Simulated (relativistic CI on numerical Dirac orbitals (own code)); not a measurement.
Calculated levels, Mc XCVIII

Calculated at this level of theory: Dirac-Coulomb-Breit CI, KLI orbitals optimised for each configuration, a model potential for QED, unscaled Slater integrals (own radial code, finite nucleus).

Configurations in the expansion (outside the closed core [Ne]): 3s²3p⁶, 3s²3p⁵3d, 3s3p⁶3d, 3s²3p⁵4s, 3s²3p⁵4p, 3s²3p⁵4d, 3s²3p⁵4f, 3s3p⁶4s, 3p⁶3d², 3p⁵3d³, 3p⁵3d²4s, 3p⁵3d²4p, 3p⁵3d²4d, 3p⁵3d²4f. Double excitations out of closed p, d and f shells are left out; levels of such configurations are missing from the list, as are those of other unlisted configurations, and high levels can miss mixing partners.

```csv
No.,Configuration,Term,J,E (eV),%,Landé g,jj configuration (%)
1,3s²3p⁶,¹S,0,0.00,100,,closed (100)
2,3s²3p⁵3d,³P°,0,427.90,100,,3p3/2^3 3d3/2 (100)
3,3s²3p⁵3d,³P°,1,450.10,58,1.063,3p3/2^3 3d3/2 (100)
4,3s²3p⁵3d,³F°,3,450.44,54,1.031,3p3/2^3 3d3/2 (100)
5,3s²3p⁵3d,³D°,2,459.79,53,1.033,3p3/2^3 3d3/2 (100)
6,3s²3p⁵3d,³F°,4,1033.79,100,1.216,3p3/2^3 3d5/2 (100)
7,3s²3p⁵3d,¹D°,2,1045.20,47,1.177,3p3/2^3 3d5/2 (100)
8,3s²3p⁵3d,³D°,3,1063.86,71,1.204,3p3/2^3 3d5/2 (100)
9,3s²3p⁵3d,¹P°,1,1115.22,60,1.035,3p3/2^3 3d5/2 (100)
10,3s²3p⁵3d,³F°,2,3860.38,74,0.725,3p1/2 3p3/2^4 3d3/2 (100)
11,3s²3p⁵3d,³D°,1,3932.06,49,0.803,3p1/2 3p3/2^4 3d3/2 (100)
12,3s3p⁶3d,³D,1,4292.33,100,0.468,3s 3d3/2 (100)
13,3s3p⁶3d,³D,2,4306.53,63,1.064,3s 3d3/2 (100)
14,3s²3p⁵3d,³P°,2,4462.97,47,1.258,3p1/2 3p3/2^4 3d5/2 (100)
15,3s²3p⁵3d,³F°,3,4471.00,44,1.074,3p1/2 3p3/2^4 3d5/2 (100)
16,3s3p⁶3d,³D,3,4887.78,100,1.297,3s 3d5/2 (100)
17,3s3p⁶3d,¹D,2,4916.08,63,1.032,3s 3d5/2 (100)
18,3s²3p⁵4s,³P°,2,5965.27,100,1.466,3p3/2^3 4s (100)
19,3s²3p⁵4s,¹P°,1,5973.46,67,1.128,3p3/2^3 4s (100)
20,3s²3p⁵4p,³P,1,6130.26,50,1.466,3p3/2^3 4p1/2 (100)
21,3s²3p⁵4p,³D,2,6132.63,50,1.132,3p3/2^3 4p1/2 (100)
22,3s²3p⁵4p,³D,3,7463.11,100,1.306,3p3/2^3 4p3/2 (100)
23,3s²3p⁵4p,¹P,1,7463.17,56,1.303,3p3/2^3 4p3/2 (100)
24,3s²3p⁵4p,³P,2,7474.23,67,1.306,3p3/2^3 4p3/2 (100)
25,3s²3p⁵4p,¹S,0,7514.12,65,,3p3/2^3 4p3/2 (100)
26,3s²3p⁵4d,³P°,0,7662.23,100,,3p3/2^3 4d3/2 (100)
27,3s²3p⁵4d,³F°,3,7670.34,53,1.038,3p3/2^3 4d3/2 (100)
28,3s²3p⁵4d,³P°,1,7670.51,56,1.057,3p3/2^3 4d3/2 (100)
29,3s²3p⁵4d,³D°,2,7677.88,54,1.042,3p3/2^3 4d3/2 (100)
30,3s²3p⁵4d,³F°,4,7910.54,100,1.225,3p3/2^3 4d5/2 (100)
```

Energies count from the lowest computed level; ° marks odd parity. Filled j subshells are mostly left out of the jj labels.

The mean weight of the leading LS term, summed over parents, in these 30 levels is 70 %, and that of the leading jj configuration (from the same eigenvectors) 100 %, so jj coupling describes them better and the LS labels are nominal.

At this charge energies of transitions that change n are usually good to better than 1 %, and those within a shell (Δn = 0) to a few per cent.

LS names give the leading component of a level, which can be under half, so a name can repeat, a term be missing and a line seem to break the LS rules.

Time and hardware: the calculation behind this took 1.3 s of wall time on one thread of Arm Neoverse V1. The host was shared with other jobs, which can slow a run.
